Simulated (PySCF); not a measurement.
C6H8NPS.
SMILES: `n1cc(SC)cpc1C`

Level: B3LYP/def2-SVPD in PySCF, non-relativistic, on one gas-phase PBE0-D3(BJ)/def2-SVP geometry that isn't relaxed in the solvent. The solvent is an IEF-PCM continuum (Bondi radii, 1.10 Å for H, scaled by 1.2), and excitations are vertical TDDFT with non-equilibrium linear response and a frozen core. Only the electrostatic response of the medium enters.

Gas-phase singlets (H = HOMO, L = LUMO):

```tsv
state	E (eV)	λ (nm)	f	leading configuration
S1	3.613	343	0.006	H-1→L 90%
S2	3.632	341	0.016	H→L 84%
S3	4.139	300	0.000	H-1→L+1 99%
S4	4.461	278	0.214	H→L+1 90%
S5	5.084	244	0.160	H-2→L 62%
```

Problem. What are the lowest 5 singlets in acetone (ε = 20.49)?

Solution. 
| state | E (eV) | λ (nm) | f | leading configuration | change by rank (eV) |
| --- | --- | --- | --- | --- | --- |
| S1 | 3.569 | 347 | 0.024 | H→L 95% | -0.044 |
| S2 | 3.731 | 332 | 0.006 | H-1→L 99% | +0.099 |
| S3 | 4.249 | 292 | 0.001 | H-1→L+1 99% | +0.110 |
| S4 | 4.346 | 285 | 0.293 | H→L+1 93% | -0.115 |
| S5 | 5.001 | 248 | 0.231 | H-2→L 74% | -0.083 |

Problem. The ground-state energy changes by -0.220 eV from gas to acetone. By how much does the total energy of gas-phase S2 change?

Solution. E(S2) = E(S0) + excitation energy, so it changes by -0.220 − 0.063 = -0.283 eV: it is lowered more than the ground state, which is what a red shift means. This is the vertical state, with the slow part of the continuum still set for S0.

Problem. How do the frontier levels move from gas to acetone?

Solution. 
```csv
orbital,gas (eV),solvent (eV),change (eV)
LUMO+2,-0.02,0.27,+0.29
LUMO+1,-1.36,-1.37,-0.01
LUMO,-1.95,-1.96,-0.01
HOMO,-6.22,-6.18,+0.04
HOMO-1,-6.75,-6.87,-0.12
HOMO-2,-7.36,-7.35,+0.01
HOMO-3,-8.32,-8.35,-0.03
```

The HOMO–LUMO gap goes from 4.27 to 4.22 eV.

Conformer computed: `[CH3:1][S:2][c:3]1[cH:4][n:5][c:6]([CH3:7])[p:8][cH:9]1`: C1–S2–C3–C4 1°.

Time and hardware: of two timed runs behind this (TDDFT B3LYP/def2-SVPD; inputs of 17 atoms), the shorter took 41 s of wall time and the longer 5.5 min, on one thread of Intel Xeon 6975P-C. The hosts were shared, so the times are rough.
